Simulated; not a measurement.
Species: Md80+. Configuration: [Ar] 3d3. Calculated with a radial shooting solver on a logarithmic mesh with Libxc functionals: scalar-relativistic Kohn-Sham, BLYP, spin-polarised, spherical densities, finite nucleus; open shells are filled with parallel spins first (spin-orbit coupling, left out, can overturn this in heavy ions); Fermi nuclear charge, rms radius 5.89 fm (estimated from 0.836 A^(1/3) + 0.57 fm).

Unscreened Slater integrals over Kohn-Sham orbitals (hartree). They are taken over the spin-up orbitals.

integral     value
F0(3d,3d)   7.8963
F2(3d,3d)   4.0870
F4(3d,3d)   2.6455
F0(3d,3p)   7.3693
F2(3d,3p)   3.5317
G1(3d,3p)   3.7643
G3(3d,3p)   2.5256
F0(3d,3s)   7.5161
G2(3d,3s)   3.1747
F0(3d,2p)   9.9816
F2(3d,2p)   3.0253
G1(3d,2p)   2.8678
G3(3d,2p)   1.6491
F0(3p,3p)   7.0797
F2(3p,3p)   3.5093
F0(3p,3s)   7.1842
G1(3p,3s)   4.6704
F0(3p,2p)   9.4076
F2(3p,2p)   2.4200
G0(3p,2p)  0.99128
G2(3p,2p)   1.0926
F0(3s,3s)   7.3116
F0(3s,2p)   9.5218
G1(3s,2p)   1.0273
F0(2p,2p)   19.346
F2(2p,2p)   9.0456

Derived for the open shells (J is the average intra-shell exchange parameter used in DFT+U). 3d: Racah B = F2/49 - 5 F4/441 = 0.05341 hartree, C = 35 F4/441 = 0.2100 hartree, C/B = 3.93, F4/F2 = 0.647, J = (F2 + F4)/14 = 0.4809 hartree.

The calculation behind this took 0.18 s of wall time on one thread (processor not recorded).
